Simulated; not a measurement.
Reactions of C₂H₈SSi (`CC[SiH2]S`).

Gas-phase electronic energies from the program, PBE0-D4/def2-TZVP geometries. CBS: MP2 limit from def2 TZ/QZ plus the TZ coupled-cluster correction, frozen cores. This one scheme is used for every species. Functionals use def2-TZVPP. def2 core potentials past Kr. For Sb, Sn, Te outer-core shells are correlated without core-valence functions, which leaves a few kJ/mol of doubt a bond. Each species was taken in one conformer, which may not be the lowest.

```csv
reaction,ωB97X-V (kcal/mol),HF/CBS(def2) (kcal/mol),PBE0-D4 (kcal/mol),CCSD/CBS(def2) (kcal/mol),CCSD(T)/CBS(def2) (kcal/mol)
`CC[SiH2]S` + `O=CO` → `O=COC[SiH2]S` + CH₄,10.5,11.3,11.6,11.7,11.2
`CC[SiH2]S` + `C[CH](C)[SbH2]` → `CC[SiH2][SbH2]` + `CC(C)S`,8.5,9.1,7.5,9.3,9.4
`CC[SiH2]S` + `[AlH2][O][AlH2]` → `[AlH2][O][SiH2]S` + `C[CH2][AlH2]`,12.8,11.5,12.6,12.7,12.9
`CC[SiH2]S` + `C#CC(=O)[SiH3]` → `C#C[SiH2]CC` + `O=C([SiH3])S`,0.4,2.2,0.6,0.7,0.0
`CC[SiH2]S` + `O[SiH2][SiH2][SnH3]` → `CC[SiH2][SnH3]` + `O[SiH2][SiH2]S`,2.5,3.3,2.5,2.8,2.8
`CC[SiH2]S` + `CCC[TeH]` → `CC[SiH2][TeH]` + `CCCS`,1.3,2.4,0.5,2.2,2.2
`CC[SiH2]S` + silanol → `CC[SiH2]O[SiH3]` + H₂S,-12.4,-16.8,-10.0,-13.1,-12.3
`CC[SiH2]S` + H₂S → `S[SiH2]S` + ethane,-15.0,-16.1,-15.8,-15.1,-15.1
`CC[SiH2]S` + `C=C=C(O)CO` → `C=C=C(O)[SiH2]S` + `CCCO`,1.4,0.8,1.3,0.9,0.8
`CC[SiH2]S` + `C[Te]BF` → `FB[SiH2]S` + `CC[Te]C`,27.3,26.9,28.2,27.0,27.3
```

Largest T1 diagnostic: 0.017, for `O=C([SiH3])S`.

Wall-clock times of runs on species here (3 to 15 atoms): PBE0-D4/def2-TZVPP single point (30 runs), 0.25 to 5.5 s each on 2 to 4 threads, plus one NVIDIA H100 GPU for 3 of the runs; PBE0-D4/def2-TZVP vibrational analysis (20 runs), 1.7 s to 3 min each on 2 to 4 threads. They ran on various AMD EPYC, Arm Neoverse and Intel Xeon processors (where recorded). Some hosts and some GPUs were shared, and the program was a development build.
